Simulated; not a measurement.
Species: Ba2+. Configuration: [Xe]. All-electron calculation, scalar-relativistic Kohn-Sham, PBE, spin-polarised, spherical densities, finite nucleus; Fermi nuclear charge, rms radius 4.8378 fm. Program: a radial shooting solver on a logarithmic mesh with Libxc functionals.

Unscreened Slater integrals over Kohn-Sham orbitals (eV). They are taken over the spin-up orbitals. Empty in this configuration: 6s.

\begin{tabular}{lr}
integral & value \\ \hline
F0(5p,5p) & 12.933 \\
F2(5p,5p) & 6.9930 \\
F0(5p,5s) & 13.824 \\
G1(5p,5s) & 9.2512 \\
F0(5p,4d) & 16.148 \\
F2(5p,4d) & 4.5887 \\
G1(5p,4d) & 1.3340 \\
G3(5p,4d) & 1.2819 \\
F0(5p,4p) & 16.355 \\
F2(5p,4p) & 4.1107 \\
G0(5p,4p) & 0.79697 \\
G2(5p,4p) & 1.0301 \\
F0(5p,6s) & 7.6165 \\
G1(5p,6s) & 0.70366 \\
F0(5s,5s) & 14.991 \\
F0(5s,4d) & 18.310 \\
G2(5s,4d) & 2.0868 \\
F0(5s,4p) & 18.597 \\
G1(5s,4p) & 1.3654 \\
F0(5s,6s) & 7.7668 \\
G0(5s,6s) & 0.39938 \\
F0(4d,4d) & 30.650 \\
F2(4d,4d) & 15.597 \\
F4(4d,4d) & 10.411 \\
F0(4d,4p) & 32.255 \\
F2(4d,4p) & 16.524 \\
G1(4d,4p) & 21.029 \\
G3(4d,4p) & 13.114 \\
F0(4d,6s) & 8.2455 \\
G2(4d,6s) & 0.27396 \\
F0(4p,4p) & 34.163 \\
F2(4p,4p) & 17.952 \\
F0(4p,6s) & 8.2922 \\
G1(4p,6s) & 0.20207 \\
F0(6s,6s) & 6.2509 \\
\end{tabular}

Time and hardware: the run behind this needed 0.27 s of wall time on one thread of Intel Xeon Platinum 8488C. The host was shared with other jobs, which can slow a run.
